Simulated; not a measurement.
Trial structure: Neopentasilane (intended: SMILES [SiH3][Si]([SiH3])([SiH3])[SiH3]), torsions set: Si1-Si2-Si3-H9 = 120 deg, Si1-Si2-Si4-H12 = -60 deg.

```xyz
17

Si    -0.3864    -0.8805    -2.1350
Si    -0.0030    -0.0007     0.0028
Si    -0.0268     2.3409    -0.0883
Si    -1.6772    -0.7265     1.4674
Si     2.0903    -0.7366     0.7574
H     -1.6770    -0.4674    -2.6905
H     -0.3823    -2.3448    -2.1469
H      0.6265    -0.4557    -3.1038
H     -1.0672     2.9199     0.7651
H     -0.2754     2.8423    -1.4411
H      1.2393     2.9347     0.3458
H     -3.0127    -0.3033     1.0396
H     -1.7287    -2.1841     1.5917
H     -1.4945    -0.2039     2.8236
H      2.1771    -2.1962     0.8406
H      3.1809    -0.3081    -0.1209
H      2.4174    -0.2302     2.0925
```
Charge 0, spin multiplicity 1.

Task: Does this structure survive relaxation with PBE/def2-TZVP, restricted, and what comes out?

Result: After 4 energy evaluations the energy has fallen by 3.86 kcal/mol and the intended bonds are there. The end point (the SiH3 group on Si3 eclipsed, the other three staggered): first-order saddle, 80i cm⁻¹. The set torsions now read 120, -60°. The lowest imaginary mode moves mainly H9, H10, H11. The symmetry of the start probably held the run here.
Followed downhill from there, the structure relaxes by a further 0.70 kcal/mol and now the bonds are those of the previous point (now against before: another conformation, H–Si–Si–Si torsions 60° against 0/60°). The end point (Td): minimum. The set torsions now read -180, -60°.

Final geometry:
Bond lengths (Å): Si1–Si2 2.351, Si1–H6 1.497, Si1–H7 1.497, Si1–H8 1.497, Si2–Si3 2.351, Si2–Si4 2.351, Si2–Si5 2.351, Si3–H9 1.497, Si3–H10 1.497, Si3–H11 1.498, Si4–H12 1.497, Si4–H13 1.497, Si4–H14 1.497, Si5–H15 1.497, Si5–H16 1.497, Si5–H17 1.497; angles (°): Si2–Si1–H6 110.4, Si2–Si1–H7 110.4, Si2–Si1–H8 110.4, H6–Si1–H7 108.5, H6–Si1–H8 108.5, H7–Si1–H8 108.5, Si1–Si2–Si3 109.5, Si1–Si2–Si4 109.4, Si1–Si2–Si5 109.5, Si3–Si2–Si4 109.5, Si3–Si2–Si5 109.4, Si4–Si2–Si5 109.5, Si2–Si3–H9 110.4, Si2–Si3–H10 110.5, Si2–Si3–H11 110.4, H9–Si3–H10 108.5, H9–Si3–H11 108.5, H10–Si3–H11 108.5, Si2–Si4–H12 110.4, Si2–Si4–H13 110.4, Si2–Si4–H14 110.5, H12–Si4–H13 108.5, H12–Si4–H14 108.5, H13–Si4–H14 108.5, Si2–Si5–H15 110.4, Si2–Si5–H16 110.4, Si2–Si5–H17 110.4, H15–Si5–H16 108.5, H15–Si5–H17 108.5, H16–Si5–H17 108.5.

Bonds are judged by distance (1.2 times the sum of covalent radii, 1.32 for bridging hydrogen, 1.5 where pieces are held stiffly; atoms across a flat four-ring of two O, N, S or halogen bridges, and doubly bridged s-block atoms, are not joined).
